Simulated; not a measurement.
Rg, 111 electrons, occupied as [Hg] 5f14 6p5 6d10 7s1 7p1 (a chosen configuration; the ground configuration is not known).

All-electron calculation, Dirac Kohn-Sham, PBE, spin-unpolarised, spherical densities, point nucleus; open shells are shared between the two j in proportion to 2j + 1. Program: a radial shooting solver on a logarithmic mesh with Libxc functionals.

Energy parts (eV):
| part | energy |
|---|---|
| total | -1261091.19 |
| kinetic | 1824218.03 |
| electron-nucleus | -3516366.88 |
| Hartree | 449911.63 |
| exchange-correlation | -18853.98 |

Orbitals (lengths in bohr, moments of r in powers of bohr):
| orbital | occ. | eigenvalue (eV) | <r^2> | small-component weight |
|---|---|---|---|---|
| 1s1/2 | 2 | -188169.7 | 0.0001432 | 2.04e-01 |
| 2s1/2 | 2 | -38070.37 | 0.002043 | 5.02e-02 |
| 2p1/2 | 2 | -36849.91 | 0.001332 | 5.03e-02 |
| 2p3/2 | 4 | -26493.47 | 0.002485 | 3.81e-02 |
| 3s1/2 | 2 | -10162.13 | 0.01353 | 1.76e-02 |
| 3p1/2 | 2 | -9624.338 | 0.01190 | 1.75e-02 |
| 3p3/2 | 4 | -7124.393 | 0.01791 | 1.39e-02 |
| 3d3/2 | 4 | -6371.718 | 0.01312 | 1.38e-02 |
| 3d5/2 | 6 | -5942.529 | 0.01463 | 1.30e-02 |
| 4s1/2 | 2 | -2884.294 | 0.06102 | 6.82e-03 |
| 4p1/2 | 2 | -2632.967 | 0.05958 | 6.70e-03 |
| 4p3/2 | 4 | -1923.690 | 0.08386 | 5.30e-03 |
| 4d3/2 | 4 | -1558.901 | 0.07974 | 5.07e-03 |
| 4d5/2 | 6 | -1444.033 | 0.08664 | 4.78e-03 |
| 4f5/2 | 6 | -964.9984 | 0.07449 | 4.43e-03 |
| 4f7/2 | 8 | -931.3531 | 0.07753 | 4.31e-03 |
| 5s1/2 | 2 | -740.3091 | 0.2373 | 2.56e-03 |
| 5p1/2 | 2 | -631.0696 | 0.2480 | 2.44e-03 |
| 5p3/2 | 4 | -429.9359 | 0.3461 | 1.87e-03 |
| 5d3/2 | 4 | -278.2441 | 0.3928 | 1.63e-03 |
| 5d5/2 | 6 | -249.8059 | 0.4277 | 1.52e-03 |
| 6s1/2 | 2 | -132.4495 | 0.9993 | 7.50e-04 |
| 6p1/2 | 1.66667 | -94.2645 | 1.158 | 6.49e-04 |
| 5f5/2 | 6 | -72.0025 | 0.6059 | 1.09e-03 |
| 5f7/2 | 8 | -66.1559 | 0.6360 | 1.04e-03 |
| 6p3/2 | 3.33333 | -53.3496 | 1.763 | 4.32e-04 |
| 6d3/2 | 4 | -12.2456 | 3.268 | 2.39e-04 |
| 7s1/2 | 1 | -11.1484 | 6.707 | 1.11e-04 |
| 6d5/2 | 6 | -9.1956 | 3.874 | 2.04e-04 |
| 7p1/2 | 0.333333 | -4.1595 | 11.88 | 6.12e-05 |
| 7p3/2 | 0.666667 | -1.6386 | 27.09 | 2.44e-05 |

The highest occupied level is 7p3/2 at -1.639 eV. The density falls to 0.001 e/bohr^3 at r = 4.62 bohr. Summed over all electrons, <r^2> = 92.83 bohr^2, which gives a Langevin (diamagnetic) susceptibility term of -73.5 x 10^-6 cm^3/mol.

The calculation behind this took 0.35 s (wall time) on one thread (processor not recorded).
